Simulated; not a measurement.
Results of a calculation; reference values are marked as such.
Fe4+, 22 electrons, occupied as [Ar] 3d4.

Level of theory: scalar-relativistic Kohn-Sham, PW91, spin-unpolarised, spherical densities, finite nucleus; Fermi nuclear charge, rms radius 3.7377 fm (a radial shooting solver on a logarithmic mesh with Libxc functionals).

Energy parts (eV):
| part | energy |
|---|---|
| total | -34521.711 |
| kinetic | 34937.946 |
| electron-nucleus | -81227.308 |
| Hartree | 13241.930 |
| exchange-correlation | -1474.280 |

Orbitals (lengths in bohr, moments of r in powers of bohr; <r^-3> diverges for s and p1/2; r(max) is where P^2 peaks):
\begin{tabular}{lrrrrrr}
orbital & occ. & eigenvalue (eV) & <r^-3> & <1/r> & <r^2> & r(max) \\ \hline
1s & 2 & -7061.384 & - & 25.98 & 0.004596 & 0.03827 \\
2s & 2 & -881.7532 & - & 5.558 & 0.08412 & 0.2224 \\
2p & 6 & -760.5781 & 480.9 & 5.454 & 0.06815 & 0.1798 \\
3s & 2 & -152.5076 & - & 1.781 & 0.7265 & 0.6955 \\
3p & 6 & -118.0433 & 63.71 & 1.655 & 0.8041 & 0.7046 \\
3d & 4 & -63.5047 & 6.332 & 1.382 & 1.047 & 0.6759 \\
\end{tabular}

The highest occupied level is 3d at -63.505 eV. Summed over all electrons, <r^2> = 11.05 bohr^2, which gives a Langevin (diamagnetic) susceptibility term of -8.75 x 10^-6 cm^3/mol. The electron density at the nucleus is 1.521e+04 e/bohr^3 (large components only). For comparison, the ionisation energy in NIST's Atomic Spectra Database is 75.0 eV (semi-empirical). In exact Kohn-Sham theory the highest level is minus the ionisation energy, but local and semilocal functionals leave it too shallow, through self-interaction and a potential that decays too fast; potentials with the right tail come closer. The density falls to 0.001 e/bohr^3 at r = 2.52 bohr.

Beside tabulated values, note that spin-unpolarised runs miss the spin-polarisation part of the exchange energy of open shells.

Time and hardware: the run behind this took 0.08 s on one thread (processor not recorded).
